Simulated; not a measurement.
Species: InHBrF, charge 0, singlet. InHBrF (SMILES [F][InH][Br]).
B3LYP-D3(BJ)/def2-TZVP minimum from the program:
```xyz
4

In    -0.5804     0.3006    -0.5553
H     -1.8826    -0.2310    -1.5048
F     -0.0475     2.1821    -0.5758
Br     0.8785    -0.9754     0.9685
```

Total energies in hartree. Radicals and triplets start from unrestricted determinants; spin-orbit coupling is neglected. Cores are frozen in correlated methods (noble-gas shells, and filled d and f shells in the p block). Past Kr the def2 sets carry scalar-relativistic core potentials. For partners of very few electrons the exact lower level stands in for a higher one. Spin-orbit terms, left out, reach several kcal/mol for Br and I, and more for heavier atoms.

| species | HF/def2-TZVPP | CCSD(T)/def2-TZVPP | HF/def2-QZVPP | CCSD(T)/def2-QZVPP | CCSDT(Q)/def2-TZVPP |
|---|---|---|---|---|---|
| 1: InHBrF (SMILES [F][InH][Br]) | -2861.77659 | -2862.29653 | -2861.83266 | -2862.40064 | -2862.29799 |
| 2: In (doublet) | -189.21003 | -189.25218 | -189.21066 | -189.25402 | -189.25243 |
| 3: H (doublet) | -0.49981 | -0.49981 | -0.49998 | -0.49998 | -0.49981 |
| 4: F (doublet) | -99.41180 | -99.62506 | -99.41589 | -99.65118 | -99.62536 |
| 5: Br (doublet) | -2572.39810 | -2572.55635 | -2572.44770 | -2572.62201 | -2572.55702 |

Question: Work out the atomisation energy (electronic, to ground-state atoms) in kcal/mol: take Hartree-Fock from def2-QZVPP, extrapolate the CCSD(T) correlation energy as X^-3 (X = 3, 4), and add CCSDT(Q) - CCSD(T) in def2-TZVPP. 1 hartree = 627.51 kcal/mol.

Answer: 
Species 1: correlation (64·(-0.56798) - 27·(-0.51994))/37 = -0.60304; step -0.00146; E1 = -2861.83266 + (-0.60304) + (-0.00146) = -2862.43716
Species 2: correlation (64·(-0.04336) - 27·(-0.04215))/37 = -0.04424; step -0.00025; E2 = -189.21066 + (-0.04424) + (-0.00025) = -189.25515
Species 3: correlation (64·(0.00000) - 27·(0.00000))/37 = 0.00000; step +0.00000; E3 = -0.49998 + (0.00000) + (+0.00000) = -0.49998
Species 4: correlation (64·(-0.23529) - 27·(-0.21326))/37 = -0.25137; step -0.00030; E4 = -99.41589 + (-0.25137) + (-0.00030) = -99.66756
Species 5: correlation (64·(-0.17431) - 27·(-0.15825))/37 = -0.18603; step -0.00067; E5 = -2572.44770 + (-0.18603) + (-0.00067) = -2572.63440
-1·E1 +1·E2 +1·E3 +1·E4 +1·E5 = 0.38007 hartree = 238.5 kcal/mol.
